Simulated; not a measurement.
Results of a calculation; reference values are marked as such.
All-electron atom: Rn2+ in [Hg] 6p3.5 5f0.5 (fractional occupations, a model configuration). Code: a radial shooting solver on a logarithmic mesh with Libxc functionals. Model: Dirac Kohn-Sham, PBE, spin-unpolarised, spherical densities, point nucleus; open shells fill j = l - 1/2 first.

Spin-orbit splittings of the eigenvalues, e(l+1/2) - e(l-1/2), with zeta = 2 splitting/(2l+1) and mean radii in bohr:

| shell | occ. | splitting (eV) | zeta (eV) | <r> j=l-1/2 | <r> j=l+1/2 |
|---|---|---|---|---|---|
| 2p | 6 | 2752 | 1834 | 0.05102 | 0.06045 |
| 3p | 6 | 622.4 | 414.9 | 0.1532 | 0.1703 |
| 3d | 10 | 130.2 | 52.10 | 0.1475 | 0.1526 |
| 4p | 6 | 156.4 | 104.3 | 0.3563 | 0.3915 |
| 4d | 10 | 29.13 | 11.65 | 0.3924 | 0.4033 |
| 4f | 14 | 7.041 | 2.012 | 0.4043 | 0.4101 |
| 5p | 6 | 32.71 | 21.81 | 0.8113 | 0.8952 |
| 5d | 10 | 4.439 | 1.775 | 1.055 | 1.089 |
| 5f | 0.5 | 0.08590 | 0.02454 | 3.526 | 3.617 |
| 6p | 3.5 | 4.419 | 2.946 | 2.072 | 2.312 |
| 6d | 0 | 0.3314 | 0.1326 | 3.452 | 3.554 |

Time and hardware: the calculation behind this took 0.24 s on one thread (processor not recorded).
